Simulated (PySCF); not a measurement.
Cl2O2W, charge +1, doublet, geometry from GFN2-xTB (such geometries of metal compounds can be far from the true shape) (the multiplicity is a formal guess) (core potentials on W).

PySCF was given this input:
```python
from pyscf import gto, scf, dft

mol = gto.Mole()
mol.atom = '''
    W     0.202142   -0.040160    0.066434
    O     1.459111   -0.600861   -0.924353
    O     0.762623    0.159460    1.654523
    Cl   -0.516689    1.834262   -0.680333
    Cl   -1.408745   -1.451729    0.047542
'''
mol.basis = 'def2-sv(p)'
mol.ecp = {'W': 'def2-sv(p)'}
mol.charge = 1
mol.spin = 1
mol.verbose = 4
mol.build()

mf = dft.UKS(mol)
mf.xc = 'tpss'
mf = mf.density_fit(auxbasis='def2-universal-jkfit')
mf.kernel()
mf.analyze()
```

**Question.** What total energy does DF-TPSS/def2-SV(P) in PySCF give?

**Answer.** -1137.367664 Ha

**Question.** Give the HOMO energy at the level DF-TPSS/def2-SV(P).

**Answer.** -14.83 eV

**Question.** Predict the number of basis functions from DF-TPSS/def2-SV(P).

**Answer.** 89

**Question.** What <S^2> does DF-TPSS/def2-SV(P) give?

**Answer.** 0.769

These values belong to the state on which the SCF converged, which isn't shown to be the lowest.

**Question.** Roughly what does it cost on one core?

**Answer.** about 30 core-seconds (a rough figure).
